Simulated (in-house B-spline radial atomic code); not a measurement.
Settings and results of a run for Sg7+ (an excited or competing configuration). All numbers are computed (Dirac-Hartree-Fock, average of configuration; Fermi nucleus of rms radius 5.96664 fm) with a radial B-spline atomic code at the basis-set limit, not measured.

Command:
```bash
python run_scf.py task.json out
```
Settings (nuclear radius in fm, mass in u):
```
Z                106
configuration    [Rn] 5f12 10d1
hamiltonian      dirac
method           hf
spin_polarised   False
nucleus          fermi
rms_radius       5.96664
atomic_mass      269.12849
speed_of_light   137.035999084
```

Output (hartree, bohr):
```
 radial grid: 79 intervals, B-splines of order 8, outer radius 57.1429 bohr

 iter        energy (Eh)    residual
    1      -40670.434495    3.22e+00
    2      -40699.313131    7.79e-01
    3      -40708.312087    2.11e-01
    4      -40708.901521    7.43e-02
    5      -40708.961396    2.08e-02
    6      -40708.967662    6.66e-03
    7      -40708.968575    4.06e-04
    8      -40708.968580    1.44e-04
    9      -40708.968581    3.26e-06
   10      -40708.968581    3.68e-07

 total energy                    -40708.96858
 kinetic                           54863.2121
 electron-nucleus                -109350.8172
 electron-electron                 13778.6366

 first-order corrections (not in the total)
   Gaunt                            71.4424
   retardation                      -7.3530
   frequency dependence             -1.9864
   self-energy                      65.0927
   Uehling                         -20.7925
   Wichmann-Kroll                    1.2680
   recoil                            0.0428

 orbital      occ     eigenvalue          <r>       <r^2>       <1/r>       r_max    small
 1s1/2      2.000     -6108.1286    0.0108775 0.000170398      162.55    0.006084  1.79e-01
 2s1/2      2.000     -1220.1835      0.04469  0.00244485     42.6793     0.03843  4.35e-02
 2p1/2      2.000     -1182.7241    0.0352888   0.0016182     42.8601     0.02602  4.39e-02
 2p3/2      4.000      -889.5842    0.0475922  0.00276681     26.9008     0.03694  3.45e-02
 3s1/2      2.000      -328.4427      0.11751   0.0159898     15.1741      0.1097  1.52e-02
 3p1/2      2.000      -311.0323     0.109352   0.0141224     15.1238      0.1005  1.52e-02
 3p3/2      4.000      -240.5037     0.131216    0.020078     10.8922      0.1217  1.25e-02
 3d3/2      4.000      -213.8611     0.112355   0.0148328     10.7721     0.09262  1.23e-02
 3d5/2      6.000      -201.0841     0.118488   0.0163692     10.0665     0.09799  1.17e-02
 4s1/2      2.000       -95.6490     0.252701    0.072282     6.47512      0.2431  5.80e-03
 4p1/2      2.000       -87.3618     0.249005   0.0707854     6.37617       0.238  5.71e-03
 4p3/2      4.000       -67.5159     0.288745   0.0948085     4.96692      0.2768  4.71e-03
 4d3/2      4.000       -54.6274     0.281281   0.0911604     4.78881      0.2632  4.47e-03
 4d5/2      6.000       -51.2271     0.292415   0.0982877     4.53854      0.2738  4.24e-03
 5s1/2      2.000       -27.1198     0.509171    0.289919     2.93924      0.4901  2.06e-03
 5p1/2      2.000       -23.4870     0.521287    0.305266        2.83      0.4975  1.95e-03
 5p3/2      4.000       -18.1049      0.60044    0.404492     2.30095      0.5713  1.57e-03
 4f5/2      6.000       -34.2861     0.273229    0.086359     4.30223      0.2262  3.86e-03
 4f7/2      8.000       -33.3225     0.278465   0.0895448     4.20896      0.2307  3.77e-03
 5d3/2      4.000       -12.7155     0.645135    0.471619     2.08821      0.5973  1.34e-03
 5d5/2      6.000       -11.9063     0.670588    0.509183     1.98819      0.6198  1.25e-03
 6s1/2      2.000        -7.7788      1.05541     1.23912     1.30586      0.9927  5.93e-04
 6p1/2      2.000        -6.4159      1.12249     1.40507     1.21714       1.047  5.30e-04
 6p3/2      4.000        -5.2244      1.30695     1.89853    0.999859       1.218  3.95e-04
 5f5/2      5.143        -5.6649     0.804652    0.751644     1.60803      0.6877  8.62e-04
 5f7/2      6.857        -5.5139     0.822142     0.78463     1.56964       0.701  8.29e-04
 10d3/2     0.400        -0.5955      9.77255     106.508    0.141869       10.91  2.37e-05
 10d5/2     0.600        -0.5882      9.89869     109.266    0.139827       11.06  2.32e-05
```

Cost of the run: 1.5 s on 1 thread of Intel(R) Xeon(R) 6975P-C, with other jobs on the host.

For the Dirac Hamiltonian the kinetic term is c α·p + (β - 1)c².
